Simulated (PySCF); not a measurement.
**Working with the constants of AcO**

UHF constants of AcO, doublet, about 0.2 electrons in the 5f shell (Mulliken) (basis Ac ANO-RCC-VDZP, O ANO-RCC-VDZP; spin-free X2C with a Gaussian nucleus; PySCF 2.14; masses 227.0277 and 15.9949 u):

* ωe: 791.4 cm⁻¹
* ωexe: 1.52 cm⁻¹
* Be: 0.2964 cm⁻¹
* αe: 0.00102 cm⁻¹

(1) What force constant and bond length do these constants imply?

(2) Estimate the centrifugal constant D from the Kratzer relation and find the Dunham coefficient a1.

Spin–orbit coupling is left out, which matters for elements this heavy, above all for dissociation energies. Hartree–Fock leaves out correlation, which carries a large part of most bond energies and some tenths to 1 eV of ionisation energies. With d or f electrons several states lie close, and the lowest PBE0 determinant need not be the measured ground state.

## Answers

(1) Reduced mass μred = 14.942 u; k = 5.8918×10⁻⁷·μred·ωe² (u, cm⁻¹, mdyn/Å) = 5.51 mdyn/Å; Re = √(16.8576/(μred·Be)) (u, cm⁻¹, Å) = 1.951 Å.

(2) D = 4Be³/ωe² = 1.66e-07 cm⁻¹; a1 = −1 − αeωe/(6Be²) = -2.53.
